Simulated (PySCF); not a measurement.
An unknown gives this computed stick spectrum. Method: TDDFT wB97X-D/def2-SVPD, vertical, gas phase, core orbitals frozen in the response (PySCF 2.14.0, density-fitted response routines). Geometries: GFN2-xTB, one conformer each.

| state | E (eV) | λ (nm) | f |
| --- | --- | --- | --- |
| S1 | 6.00 | 206.7 | 0.0010 |
| S2 | 6.89 | 180.0 | 0.055 |
| S3 | 7.13 | 173.8 | 0.024 |
| S4 | 7.54 | 164.4 | 0.0097 |
| S5 | 7.85 | 157.9 | 0.035 |
| S6 | 8.03 | 154.4 | 0.0032 |
| S7 | 8.12 | 152.6 | 0.012 |
| S8 | 8.25 | 150.3 | 0.099 |

Question: Which structure fits? All have the formula C3H9FSSi.
A. `FCSCC[SiH3]`
B. `FC[SiH2]CCS`
C. `CC(C)[Si@@H](F)S`

Answer: A. Its S1 lies at 6.00 eV; the nearest of the others has S1 at 6.26 eV. S1 is HOMO→LUMO (68%), HOMO→LUMO+1 (9%), HOMO→LUMO+8 (8%). Löwdin shares by element: HOMO sulfur 69%, carbon 16% or more (atoms not listed hold the other 15%); LUMO sulfur 54%, carbon 16% or more, silicon 8% (atoms not listed hold the other 22%). At the same level the other candidates give, for their lowest levels:
- `FC[SiH2]CCS`: 5.55 eV (f 0.003); 6.32 eV (f 0.045); 7.39 eV (f 0.012); 7.55 eV (f 0.031); 7.63 eV (f 0.053); T1 5.18 eV; HOMO -8.67, LUMO 1.74 eV
- `CC(C)[Si@@H](F)S`: 6.26 eV (f 0.004); 6.89 eV (f 0.054); 7.03 eV (f 0.009); 7.71 eV (f 0.023); 8.08 eV (f 0.016); T1 5.89 eV; HOMO -9.38, LUMO 1.74 eV

The values belong to the conformer `[F:1][CH2:2][S:3][CH2:4][CH2:5][SiH3:6]`: F1–C2–S3–C4 -79°, C2–S3–C4–C5 68°, S3–C4–C5–Si6 51°.
Triplets come from the Tamm–Dancoff approximation.

Timing: 3 timed runs behind this (TDDFT wB97X-D/def2-SVPD; inputs of 15 atoms) took 52 to 79 s of wall time each, on one thread of Arm Neoverse N1 or Arm Neoverse V1. The hosts were shared, so the times are rough.
